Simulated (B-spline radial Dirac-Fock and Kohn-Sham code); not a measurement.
## Magnetic form factor of the 5f shell of Bk¹³⁺

System: Bk¹³⁺, 1s2 2s2 2p6 3s2 3p6 3d10 4s2 4p6 4d10 4f14 5s2 5p6 5d10 5f2 6s2 6p2.

Input file task.json (cfg lists n, l and occupation; rrms is the nuclear radius in fm):

```json
{"items": [{
  "Z": 97,
  "q": 13,
  "cfg": [[1, 0, 2], [2, 0, 2], [2, 1, 6], [3, 0, 2], [3, 1, 6], [3, 2, 10], [4, 0, 2], [4, 1, 6], [4, 2, 10], [4, 3, 14], [5, 0, 2], [5, 1, 6], [5, 2, 10], [5, 3, 2], [6, 0, 2], [6, 1, 2]],
  "A": 247,
  "rrms": 5.8153,
  "do": ["scatter"],
  "s": [0.0, 0.05, 0.1, 0.15, 0.2, 0.25, 0.3, 0.35, 0.4, 0.45, 0.5, 0.6, 0.7, 0.8, 0.9, 1.0, 1.1, 1.2, 1.4, 1.6, 1.8, 2.0, 2.5, 3.0, 3.5, 4.0, 5.0, 6.0],
  "pz": [0, 0.1, 0.2, 0.3, 0.4, 0.5, 0.6, 0.8, 1.0, 1.2, 1.4, 1.6, 1.8, 2.0, 2.5, 3.0, 4.0, 5.0, 7.0, 10.0, 15.0, 20.0, 30.0, 40.0, 60.0, 100.0],
  "hv_scatter": [1000, 8047.8, 17479.3, 30000, 50000, 100000, 200000, 1000000]
}]}
```

Run with: `python xray_run.py task.json out`

Method: Dirac-Fock orbitals of the configuration average with a finite nucleus. Computed with a radial B-spline solver. ⟨j_K⟩ is the integral of the 5f radial density with the spherical Bessel function j_K(4πsr), s = sin θ/λ.

| s (Å⁻¹) | ⟨j0⟩ | ⟨j2⟩ | ⟨j4⟩ | ⟨j6⟩ |
| --- | --- | --- | --- | --- |
| 0 | 1.0000 | 0.0000 | 0.0000 | 0.0000 |
| 0.05 | 0.9823 | 0.0070 | 0.0000 | 0.0000 |
| 0.1 | 0.9311 | 0.0272 | 0.0003 | 0.0000 |
| 0.15 | 0.8510 | 0.0577 | 0.0014 | 0.0000 |
| 0.2 | 0.7493 | 0.0947 | 0.0040 | 0.0001 |
| 0.25 | 0.6346 | 0.1335 | 0.0089 | 0.0004 |
| 0.3 | 0.5155 | 0.1698 | 0.0166 | 0.0010 |
| 0.35 | 0.3998 | 0.1999 | 0.0270 | 0.0021 |
| 0.4 | 0.2939 | 0.2212 | 0.0399 | 0.0041 |
| 0.45 | 0.2019 | 0.2327 | 0.0544 | 0.0072 |
| 0.5 | 0.1262 | 0.2343 | 0.0696 | 0.0113 |
| 0.6 | 0.0246 | 0.2123 | 0.0978 | 0.0230 |
| 0.7 | -0.0208 | 0.1688 | 0.1172 | 0.0378 |
| 0.8 | -0.0287 | 0.1188 | 0.1244 | 0.0532 |
| 0.9 | -0.0170 | 0.0733 | 0.1200 | 0.0663 |
| 1 | 0.0009 | 0.0380 | 0.1068 | 0.0751 |
| 1.1 | 0.0177 | 0.0140 | 0.0888 | 0.0789 |
| 1.2 | 0.0298 | 0.0002 | 0.0693 | 0.0780 |
| 1.4 | 0.0385 | -0.0063 | 0.0346 | 0.0658 |
| 1.6 | 0.0331 | 0.0005 | 0.0119 | 0.0473 |

Radial moments of the shell: ⟨r²⟩ = 0.9664, ⟨r⁴⟩ = 1.430, ⟨r⁶⟩ = 2.996 in powers of bohr.
